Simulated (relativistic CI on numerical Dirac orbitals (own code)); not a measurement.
# Line list: Electric-dipole lines, Og¹³⁺

Method of calculation: Dirac-Coulomb-Breit CI, orbitals from a KLI potential per configuration, model QED (radiative potential, 1s self-energy scaled to tabulated hydrogen-like ionisation energies up to Z = 110 and extrapolated), unscaled Slater integrals (own radial code, finite nucleus).

CI space (outside the closed core [Xe] 4f14 5d10 6s2): 5f¹⁴6p⁶6d⁵, 5f¹⁴6p⁶6d⁴7s, 5f¹⁴6p⁶6d⁴6f, 5f¹⁴6p⁵6d⁶, 5f¹⁴6p⁶6d⁴7p, 5f¹⁴6p⁶6d³7s7p, 5f¹⁴6p⁶6d³6f7s, 5f¹⁴6p⁶6d⁴5g, 5f¹⁴6p⁶6d⁴6g, 5f¹⁴6p⁶6d⁴7d, 5f¹⁴6p⁶6d³5g7p, 5f¹⁴6p⁶6d⁴8s, 5f¹⁴6p⁵6d⁵7s, 5f¹⁴6p⁶6d⁴8p, 5f¹⁴6p⁶6d⁴7f, 5f¹³6p⁶6d⁶, 5f¹⁴6p⁶6d⁴9p, 5f¹⁴6p⁶6d³7s², 5f¹⁴6p⁶6d²6f7s², 5f¹⁴6p⁶6d²7s²7p, 5f¹⁴6p⁶6d²5g7s², 5f¹⁴6p⁶6d²6g7s², 5f¹⁴6p⁶6d³7p², 5f¹⁴6p⁶6d²7s7p², 5f¹⁴6p⁶6d²6f7p², 5f¹⁴6p⁶6d²7p³, 5f¹⁴6p⁶6d²5g7p², 5f¹⁴6p⁶6d²6g7p². Double excitations out of closed p, d and f shells are left out; levels of such configurations are missing from the list, as are those of other unlisted configurations, and high levels can miss mixing partners.

```
λ vac (nm)                     Lower                       Upper   A (s⁻¹)        gf  Branching (%)
    17.591      5f¹⁴6p⁶6d⁵ ⁴G9/2 [6]    5f¹⁴6p⁵6d⁶ ⁴G°11/2 [252]  1.71e+10  9.50e-01           86.5
    17.696     5f¹⁴6p⁶6d⁵ ²H11/2 [5]  5f¹⁴6p⁶6d⁴6f ²K°13/2 [243]  2.14e+10  1.40e+00           99.7
    18.036      5f¹⁴6p⁶6d⁵ ⁴P5/2 [1]   5f¹⁴6p⁶6d⁴6f ⁴F°7/2 [155]  2.34e+10  9.12e-01           96.4
    18.327      5f¹⁴6p⁶6d⁵ ⁴G9/2 [6]   5f¹⁴6p⁶6d⁴7p ⁴F°9/2 [216]  2.27e+10  1.14e+00           46.6
    18.345     5f¹⁴6p⁶6d⁵ ²H11/2 [5]   5f¹⁴6p⁶6d⁴7p ²G°9/2 [208]  6.51e+10  3.28e+00           67.6
    18.379    5f¹⁴6p⁶6d⁵ ²I13/2 [17]  5f¹⁴6p⁶6d⁴7p ²I°13/2 [350]  2.66e+10  1.89e+00           41.5
    18.435     5f¹⁴6p⁶6d⁵ ²H11/2 [5]  5f¹⁴6p⁶6d⁴7p ⁴G°11/2 [204]  1.77e+10  1.08e+00           32.8
    18.438      5f¹⁴6p⁶6d⁵ ⁴P5/2 [1]   5f¹⁴6p⁶6d⁴7p ²D°3/2 [146]  4.80e+10  9.80e-01           58.5
    18.462      5f¹⁴6p⁶6d⁵ ⁴G9/2 [6]   5f¹⁴6p⁶6d⁴7p ⁴F°7/2 [211]  5.80e+10  2.37e+00           62.1
    18.571      5f¹⁴6p⁶6d⁵ ⁴D5/2 [7]   5f¹⁴6p⁶6d⁴7p ⁴F°5/2 [209]  3.77e+10  1.17e+00           41.4
    23.746      5f¹⁴6p⁶6d⁵ ⁶S5/2 [2]   5f¹⁴6p⁶6d⁴7p ⁴G°5/2 [114]  1.88e+10  9.55e-01           61.9
    23.816      5f¹⁴6p⁶6d⁵ ⁶S5/2 [2]   5f¹⁴6p⁶6d⁴7p ⁴H°7/2 [113]  1.16e+10  7.91e-01           55.1
    23.849      5f¹⁴6p⁶6d⁵ ⁴P5/2 [1]    5f¹⁴6p⁶6d⁴7p ²D°5/2 [95]  2.77e+10  1.42e+00           85.7
    24.013    5f¹⁴6p⁶6d⁵ ²I13/2 [17]  5f¹⁴6p⁶6d⁴7p ²H°11/2 [154]  2.62e+10  2.72e+00           60.9
    24.064      5f¹⁴6p⁶6d⁵ ⁴P5/2 [1]    5f¹⁴6p⁶6d⁴7p ²F°7/2 [93]  1.99e+10  1.38e+00           83.7
    24.149     5f¹⁴6p⁶6d⁵ ²H11/2 [5]  5f¹⁴6p⁶6d⁴7p ²H°11/2 [123]  2.64e+10  2.77e+00           68.8
    24.350    5f¹⁴6p⁶6d⁵ ²I13/2 [17]  5f¹⁴6p⁶6d⁴7p ²K°13/2 [151]  1.40e+10  1.75e+00           65.2
    24.475      5f¹⁴6p⁶6d⁵ ⁴P5/2 [1]    5f¹⁴6p⁶6d⁴7p ⁴P°3/2 [90]  1.86e+10  6.66e-01           82.8
    28.131  5f¹⁴6p⁶6d⁴7s ⁴H13/2 [54]  5f¹⁴6p⁶6d⁴7p ⁴I°15/2 [355]  3.27e+10  6.21e+00           94.4
    28.253   5f¹⁴6p⁶6d⁴7s ⁴F9/2 [41]  5f¹⁴6p⁶6d⁴7p ⁴G°11/2 [204]  3.22e+10  4.63e+00           59.7
```

Terms are leading LS components. Brackets give the number of a level in order of energy, since labels repeat. The list gives strong lines, with weight on those to low levels, without lines whose two gauges differ by over a factor of 2.5, among the lowest 400 of 9943 levels, so that lines to higher ones, which can be the strongest, are missing. Levels whose partners in the same complex of configurations lie outside the list can be far off, and so can their lines. Rates are taken at the computed energies, electric ones in the length gauge.

At this charge energies of transitions that change n are usually good to better than 1 %, and those within a shell (Δn = 0) to a few per cent. Terms inside the open d or f shell come out 10 to 20 % too wide with unscaled integrals. Levels and lines within the n = 5 or 6 shells can be off by up to 10 % or somewhat more, and those that change n by about 2 %, since core polarisation is missing.

LS names give the leading component of a level, which can be under half, so a name can repeat, a term be missing and a line seem to break the LS rules.

Cost: the calculation behind this took 14 s on one thread of Arm Neoverse V1. The host was shared with other jobs.
